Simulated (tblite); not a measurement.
CH₃BO, charge -1, doublet, at a GFN2-xTB geometry (a state made from the parent by changing its charge; the spin is typed, not shown lowest); IPEA1-xTB run with tblite 0.6.0.

tblite was given this input:
```
$ tblite run mol.xyz --method ipea1 --charge -1 --spin 1 --json tblite.json --no-restart

# file mol.xyz
6

B     -1.23168269    -0.14355173    -0.44830487
H     -1.75682116    -0.54712582     0.58014082
H     -1.61456931     0.98335581    -0.71417730
H     -1.47745118    -0.89102625    -1.38148987
O      1.10898769     0.14207530     0.67742759
C      0.35589228     0.00599207    -0.27706167
```

The log (banner, timings and long lists left out):

```
xTB calculator
 | screened Coulomb repulsion
 | Coulomb electrostatics
 |  * isotropic Klopman-Ohno-Mataga-Nishimoto electrostatics
 |  * onsite third-order electrostatics
 | DFT-D3(BJ) dispersion correction

halogen bonding energy    0.0000000000000E+00 Eh
repulsion energy          1.0595357073229E-01 Eh
dispersion energy        -1.0544932158405E-03 Eh
number of electrons       1.7000000000000E+01 e
integral cutoff           4.0000000000000E+01 bohr

------------------------------------------------------------
  cycle        total energy    energy error   density error
------------------------------------------------------------
      1     -10.28445306273  -1.0389352E+01   5.7400454E-01
      2     -10.14680226223   1.3765080E-01   5.4438279E-01
      3     -10.52056254488  -3.7376028E-01   2.9432555E-01
      4     -10.62007519556  -9.9512651E-02   2.9428737E-02
      5     -10.62167177195  -1.5965764E-03   1.3293211E-02
      6     -10.62193685779  -2.6508585E-04   5.3068845E-03
      7     -10.62196783730  -3.0979508E-05   1.0471395E-03
      8     -10.62196958141  -1.7441073E-06   4.3261017E-05
      9     -10.62196957238   9.0279837E-09   6.4528640E-05
     10     -10.62196958207  -9.6886588E-09   4.1349524E-06
------------------------------------------------------------

electronic energy        -1.0726868659587E+01 Eh
total energy             -1.0621969582070E+01 Eh

Post processing:
 | Mayer-Wiberg bond orders

[Info] JSON dump of results written to 'tblite.json'
```
